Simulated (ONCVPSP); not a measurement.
## PBE ONCV dataset for aluminium, scalar-relativistic all-electron reference.

Input for ONCVPSP 4.0.1:

```
# ATOM AND REFERENCE CONFIGURATION
# atsym  z   nc   nv     iexc    psfile
  Al 13.00    3    2        4      upf
#
#   n    l    f
    1    0    2.00
    2    0    2.00
    2    1    6.00
    3    0    2.00
    3    1    1.00
#
# PSEUDOPOTENTIAL AND OPTIMIZATION
# lmax
    1
#
#   l,   rc,      ep,       ncon, nbas, qcut
    0    1.95    0.00    5   10    3.80
    1    2.60    0.00    4    8    2.80
#
# LOCAL POTENTIAL
# lloc, lpopt,  rc(5),   dvloc0
    4    5    1.70    2.00
#
# VANDERBILT-KLEINMAN-BYLANDER PROJECTORs
# l, nproj, debl
    0    3    1.80
    1    1    3.60
#
# MODEL CORE CHARGE
# icmod, fcfact, rcfact
    3    4.50    1.60
#
# LOG DERIVATIVE ANALYSIS
# epsh1, epsh2, depsh
   -2.00    5.00    0.02
#
# OUTPUT GRID
# rlmax, drl
    6.00    0.01
#
# TEST CONFIGURATIONS
# ncnf
    4
# nvcnf
#   n    l    f
    2
    3    0    2.00
    3    1    0.00
#
    2
    3    0    1.00
    3    1    0.00
#
    2
    3    0    2.00
    3    1    0.50
#
    2
    3    0    1.00
    3    1    2.00
#
```

Command:

```bash
oncvpsp.x < Al.dat > Al.out
```

Output (shortened: citation, most of the input echo, consistency checks and plot data are left out):

```
ONCVPSP  (Optimized Norm-Conservinng Vanderbilt PSeudopotential)
scalar-relativistic version 4.0.1

#   n    l    f        energy (Ha)
    1    0    2.00    -5.5533531E+01
    2    0    2.00    -3.9749958E+00
    2    1    6.00    -2.5593353E+00
    3    0    2.00    -2.8491419E-01
    3    1    1.00    -9.9667823E-02

Reference configufation results
  iterations    25
  all-electron total energy (Ha)   -2.42684666D+02

Begin loop to  construct optimized pseudo wave functions
and semi-local pseudopoentials for all angular momenta

   Wellstate for l =  0  n =  5
     eigenvalue =   1.5151
     asymptotic potential =   2.0151
     half-point radius =  4.5702

   Wellstate for l =  0  n =  5
     eigenvalue =   3.3151
     asymptotic potential =   3.8151
     half-point radius =  3.1815

Calculating optimized projector #   1

 for l=   0

    Fraction of norm inside rc  0.304996
    Optimizing pswf for qcut=   3.80 a_B^-1,  ecut=   7.23 Ha
    Residual kinetic energy error=  1.31D-04 Ha

    Energy error per electron        Cutoff
         Ha          eV             Ha
         0.01000     0.27211        3.46
         0.00100     0.02721        5.61
         0.00010     0.00272        7.60
         0.00001     0.00027       22.93

Calculating optimized projector #   2

 for l=   0

    Fraction of norm inside rc  0.124083
    Optimizing pswf for qcut=   3.80 a_B^-1,  ecut=   7.23 Ha
    Residual kinetic energy error=  1.15D-03 Ha

    Energy error per electron        Cutoff
         Ha          eV             Ha
         0.01000     0.27211        5.30
         0.00100     0.02721        7.65
         0.00010     0.00272       63.97
         0.00001     0.00027       97.40

Calculating optimized projector #   3

 for l=   0

    Fraction of norm inside rc  0.147965
    Optimizing pswf for qcut=   3.80 a_B^-1,  ecut=   7.23 Ha
    Residual kinetic energy error=  4.70D-02 Ha

    Energy error per electron        Cutoff
         Ha          eV             Ha
         0.01000     0.27211       13.62
         0.00100     0.02721       62.47
         0.00010     0.00272      115.25
         0.00001     0.00027      127.12

Calculating optimized projector #   1

 for l=   1

    Fraction of norm inside rc  0.330641
    Optimizing pswf for qcut=   2.80 a_B^-1,  ecut=   3.93 Ha
    Residual kinetic energy error=  3.05D-05 Ha

    Energy error per electron        Cutoff
         Ha          eV             Ha
         0.01000     0.27211        1.25
         0.00100     0.02721        2.03
         0.00010     0.00272        2.78
         0.00001     0.00027       13.58

Construct Vanderbilt / Kleinmman-Bylander projectors

B matrix Hermiticity error, ll=   0
   1   2   -5.9360E-05
   1   3   -1.2950E-04
   2   3   -7.5277E-05

  Orthonormal projector coefficients  4.4686E+02  2.6117E+00  4.5922E-01

Model core correction analysis
  based on d2Exc/dn_idn_j

d2excae - all-electron derivatives

   -3.680580D-02   -2.766072D-02
   -2.765875D-02   -2.849600D-02

d2excps - pseudofunction derivatives with no core correction

   -3.998797D-02   -2.875919D-02
   -2.876100D-02   -2.871562D-02

rms 2nd derivative error    1.774546E-03

rmatch, rhocmatch    1.4031    0.3456

Teter function model core charge with specified parameters

d2excps - pseudofunction derivatives with core correction

   -3.357291D-02   -2.621543D-02
   -2.621499D-02   -2.784426D-02

rms 2nd derivative error    1.939697E-03

Pseudoatom total energy   -1.973995

Diagnostic tests using Vanderbilt-Kleinman-Bylander pseudopotentials
  1 or more projectors used as specified by nproj input data

   l    rcore       rmatch      e in        delta e   norm test  slope test

   0   1.9614070   2.0209595  -0.2849142  -0.0000008   1.0000188   0.9999850
   0   1.9614070   2.0209595   1.5150858   0.0000005   1.0001346   1.0001346
   0   1.9614070   2.0209595   3.3150858   0.0000490   1.0001671   1.0001671

   1   2.6137906   2.6931509  -0.0996678  -0.0000001   1.0000006   1.0000320

 Testing for bound ghosts
   n   l    E NL Schr. Eq   E Basis Diag.   E Cutoff

   1   0       -0.284915       -0.277756    144.64

   2   1       -0.099668       -0.093972     32.32

 Testing for highly-localized positive-energy ghosts
       l    <radius>/rc     E Basis Diag.   E Cutoff

       0        0.888632        7.167652    144.64  WARNING - GHOST(+)

       0        0.416999       23.018827    144.64  WARNING - GHOST(+)

       0        0.900694       41.049700    144.64  WARNING - GHOST(+)

       0        0.368367       63.895357    144.64  WARNING - GHOST(+)

       0        0.637698      501.578549    144.64  WARNING - GHOST(+)

Test configuration 0

   n   l     f        eae           eps        diff
   1   0  2.0000  -55.53353116
   2   0  2.0000   -3.97499583
   2   1  6.0000   -2.55933530
   3   0  2.0000   -0.28491419   -0.28491497   -7.84D-07
   3   1  1.0000   -0.09966782   -0.09966790   -8.00D-08

    Total energies and differences
      AE_ref= -2.42684666D+02  AE_tst= -2.42684666D+02  dif=  0.00D+00
      PS_ref= -1.97399486D+00  PS_tst= -1.97399486D+00  dif= -4.00D-15
      PSP excitation error=  4.00D-15

Test configuration 1

   n   l     f        eae           eps        diff
   1   0  2.0000  -55.84548693
   2   0  2.0000   -4.28139008
   2   1  6.0000   -2.86614977
   3   0  2.0000   -0.54427607   -0.54485474   -5.79D-04

    Total energies and differences
      AE_ref= -2.42684666D+02  AE_tst= -2.42472946D+02  dif=  2.12D-01
      PS_ref= -1.97399486D+00  PS_tst= -1.76215057D+00  dif=  2.12D-01
      PSP excitation error= -1.23D-04

Test configuration 2

   n   l     f        eae           eps        diff
   1   0  2.0000  -56.31071886
   2   0  2.0000   -4.73212529
   2   1  6.0000   -3.31704612
   3   0  1.0000   -0.87271849   -0.87820614   -5.49D-03

    Total energies and differences
      AE_ref= -2.42684666D+02  AE_tst= -2.41766424D+02  dif=  9.18D-01
      PS_ref= -1.97399486D+00  PS_tst= -1.05301157D+00  dif=  9.21D-01
      PSP excitation error= -2.74D-03

Test configuration 3

   n   l     f        eae           eps        diff
   1   0  2.0000  -55.67649395
   2   0  2.0000   -4.11605573
   2   1  6.0000   -2.70055887
   3   0  2.0000   -0.40769662   -0.40774099   -4.44D-05
   3   1  0.5000   -0.20951108   -0.20954330   -3.22D-05

    Total energies and differences
      AE_ref= -2.42684666D+02  AE_tst= -2.42608023D+02  dif=  7.66D-02
      PS_ref= -1.97399486D+00  PS_tst= -1.89734840D+00  dif=  7.66D-02
      PSP excitation error= -2.71D-06

Test configuration 4

   n   l     f        eae           eps        diff
   1   0  2.0000  -55.60231378
   2   0  2.0000   -4.04183156
   2   1  6.0000   -2.62575839
   3   0  1.0000   -0.31508232   -0.31551611   -4.34D-04
   3   1  2.0000   -0.12285761   -0.12290452   -4.69D-05

    Total energies and differences
      AE_ref= -2.42684666D+02  AE_tst= -2.42495805D+02  dif=  1.89D-01
      PS_ref= -1.97399486D+00  PS_tst= -1.78492732D+00  dif=  1.89D-01
      PSP excitation error= -2.06D-04
```

The run took about 2.6 s on one core of a shared server CPU.
